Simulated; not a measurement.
All-electron atom: the curium ion Cm2+ in [Ne] 3s2 3p(1/2: 2, 3/2: 4) 3d10 4s2 4p6 4d10 4f14 5s2 5p6 5d10 5f8 6s2 6p6 (the NIST ground configuration). Calculated with a radial shooting solver on a logarithmic mesh with Libxc functionals: Dirac Kohn-Sham, BLYP, spin-unpolarised, spherical densities, finite nucleus; open shells fill j = l - 1/2 first; Fermi nuclear charge, rms radius 5.8153 fm.

Unscreened Slater integrals over Kohn-Sham orbitals (hartree). Large and small components are both included.

integral           value
F0(5f7/2,5f7/2)  0.70309
F2(5f7/2,5f7/2)  0.34007
F4(5f7/2,5f7/2)  0.21913
F6(5f7/2,5f7/2)  0.15986
F0(5f7/2,5f5/2)  0.71525
F2(5f7/2,5f5/2)  0.34664
F4(5f7/2,5f5/2)  0.22361
G2(5f7/2,5f5/2)  0.34617
G4(5f7/2,5f5/2)  0.22337
G6(5f7/2,5f5/2)  0.16306
F0(5f7/2,6p3/2)  0.56574
F2(5f7/2,6p3/2)  0.24858
G2(5f7/2,6p3/2)  0.16962
G4(5f7/2,6p3/2)  0.12318
F0(5f7/2,6p1/2)  0.62976
G4(5f7/2,6p1/2)  0.16270
F0(5f5/2,5f5/2)  0.72795
F2(5f5/2,5f5/2)  0.35383
F4(5f5/2,5f5/2)  0.22858
F0(5f5/2,6p3/2)  0.57161
F2(5f5/2,6p3/2)  0.24711
G2(5f5/2,6p3/2)  0.16322
G4(5f5/2,6p3/2)  0.11937
F0(5f5/2,6p1/2)  0.63784
G2(5f5/2,6p1/2)  0.22373
F0(6p3/2,6p3/2)  0.50534
F2(6p3/2,6p3/2)  0.27544
F0(6p3/2,6p1/2)  0.54176
G2(6p3/2,6p1/2)  0.27425
F0(6p1/2,6p1/2)  0.59123

The calculation behind this took 0.16 s on one thread (processor not recorded).
